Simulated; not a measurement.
H2S2, charge -1, doublet, at the geometry of the source list (a state made from the parent by changing its charge; the spin is typed, not shown lowest) (a gas-phase anion, which may not be bound at this level).

Input for the program:
Input:
```yaml
crystal:
  periodic: [false, false, false]
  atoms:
    - {symbol: S, position_ang: [-0.89730000, 0.41930000, 0.50790000]}
    - {symbol: S, position_ang: [0.89160000, 0.46690000, -0.47880000]}
    - {symbol: H, position_ang: [-1.53250000, -0.44520000, -0.29410000]}
    - {symbol: H, position_ang: [1.53830000, -0.44100000, 0.26510000]}
basis:
  gaussian:
    orbitals: 6-31G
hamiltonian:
  xc: hf
total_charge: -1
correlation: {active_space: {window: {electrons: 7, orbitals: 5}}}
magnetization: {spin_polarized: false, initial_magnetization: 1}
```

### Question
What does this run give for the number of basis functions and the total energy?

### Answer

```
Item                              Value
-------------------------  ------------
number of basis functions            30
total energy               -796.0366 Eh
```

A gas-phase anion may not be bound at this level; its values then depend on the basis.
